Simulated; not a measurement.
Fm92+, configuration [He] 2s2 2p4.

Calculated with a radial shooting solver on a logarithmic mesh with Libxc functionals: scalar-relativistic Kohn-Sham, PBE, spin-unpolarised, spherical densities, point nucleus.

Energy parts (hartree):
part                       energy
total                 -19708.3288
kinetic                26667.4451
electron-nucleus      -47029.4156
Hartree                  825.1319
exchange-correlation    -171.4902

Orbitals (lengths in bohr, moments of r in powers of bohr):
orbital,occ.,eigenvalue (hartree),<r>
1s,2,-5672.323,0.01194
2s,2,-1397.728,0.04927
2p,4,-1197.894,0.04683

The highest occupied level is 2p at -32596 eV. The density falls to 0.001 e/bohr^3 at r = 0.23 bohr. Summed over all electrons, <r^2> = 0.01693 bohr^2, which gives a Langevin (diamagnetic) susceptibility term of -0.0134 x 10^-6 cm^3/mol.

The run behind this needed 0.04 s on one thread (processor not recorded).
